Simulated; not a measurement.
CH8B2N2, SMILES `BNB(C)N`. Total charge 0; spin multiplicity 1.

Z-matrix (Å, degrees):
```
C
B 1 1.575
H 1 1.092 2 113.6
H 1 1.095 2 110.8 3 -121.2
H 1 1.095 2 110.7 3 121.1
N 2 1.461 1 118.8 3 179.3
N 2 1.398 1 121.4 3 -0.8
B 6 1.397 2 129.3 1 -179.8
H 6 1.010 2 114.5 1 0.1
H 7 1.005 2 123.2 1 -179.9
H 7 1.003 2 122.3 1 0.1
H 8 1.198 6 120.0 2 179.9
H 8 1.200 6 119.9 2 -0.0
```

Problem. What are the harmonic wavenumbers in cm⁻¹ at PBE0-D4/def2-TZVP (finite differences of forces, unscaled)? (Estimate.)

Solution. The calculation gave: 93, 107, 248, 328, 331, 455, 473, 489, 628, 733, 847, 857, 865, 910, 990, 1015, 1161, 1219, 1320, 1344, 1395, 1461, 1471, 1495, 1633, 2559, 2635, 3038, 3099, 3127, 3604, 3633, 3738.

Problem. Is this a minimum?

Solution. Yes, all 33 modes are real.

Problem. Give the ideal-gas thermochemistry at 298.15 K and 1 bar (rigid rotor, harmonic oscillator; point group Cs, symmetry number 1).

Solution. Zero-point energy 282.9 kJ/mol; H(298) − E = 303.6 kJ/mol; entropy 332.8 J/(mol·K), of which translation 161.8, rotation 107.9, vibration 63.0; G(298) − E = 204.4 kJ/mol. Modes under 100 cm⁻¹ are hindered rotations or soft bends, so the harmonic entropy is rough.

Problem. And at 400, 500, 600, 800 and 1000 K?

Solution. 
```csv
T (K),H − E (kJ/mol),S (J/mol/K),G − E (kJ/mol)
400,316.3,369.2,168.7
500,331.2,402.3,130.1
600,348.1,433.1,88.3
800,386.7,488.4,-4.0
1000,430.0,536.7,-106.6
```

Problem. Rotational constants (cm⁻¹)?

Solution. 0.2736, 0.1251, 0.08723.

Wall times of runs on this molecule (13 atoms): PBE0-D4/def2-TZVP relaxation, 20 s; PBE0-D4/def2-TZVP vibrational analysis, 2.9 min. They ran on 4 threads of Arm Neoverse V1. The hosts were shared with other jobs. The program was a development build.
